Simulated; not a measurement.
## Two structures, one formula

Two relaxed structures of C$_{2}$H$_{3}$BO, closed shell (PBE0-D4/def2-TZVP; forces vanish, vibrations not checked).

A:

```xyz
7
angstrom
B -0.9777 2.0802 -1.0898
C 0.5235 -0.1032 0.6860
C 0.2721 -1.1821 0.2301
O -0.4829 2.8733 -0.3376
H -1.4724 1.3256 -1.8376
H 0.7373 0.8647 1.0788
H 0.0549 -2.1460 -0.1670
```

B:

B1  (-0.741, 1.005, -0.751)
C2  (0.078, 0.441, 0.214)
C3  (0.433, -0.970, 0.344)
O4  (1.153, -1.412, 1.206)
H5  (-1.434, 1.489, -1.566)
H6  (0.517, 1.095, 0.968)
H7  (-0.006, -1.647, -0.415)
(Å)

Computed with an electronic-structure code (basis: def2-TZVPP); correlated methods freeze the cores. B3LYP uses VWN-RPA correlation.

(1) Which structure is lower at CCSD(T), and by how much? (Judge from chemistry; the value comes from the calculation.)

T1 diagnostic: at most 0.018.

## Answers

(1) By the calculation: A, by 110.4 kJ/mol (electronic energy, against the other). By their contacts, A is a complex of BHO ([BH][O]) + C₂H₂ (C#C) and B is C₂H₃BO ([BH][CH][CH][O]).

All methods give the same order:

```csv
method,E(B) − E(A) (kJ/mol)
PBE-D4,63.9
r2SCAN-D4,69.5
PBE0-D4,62.6
B3LYP-D4,89.0
wB97M-V,96.0
HF,100.4
MP2,124.0
CCSD,109.5
CCSD(T),110.4
```

Labels in which every atom is bracketed show which atoms are joined, not bond orders.

For scale, one of the runs: CCSD(T)/def2-TZVPP, 166 basis functions, launched by `dft run in.yaml --threads 2 --pin off --events-out ev --progress --plain --max-ram 4352MiB`. The run took 28 s on 2 CPU threads of an Arm Neoverse V1 (shared host), with 1.4 GiB of host memory at its peak.
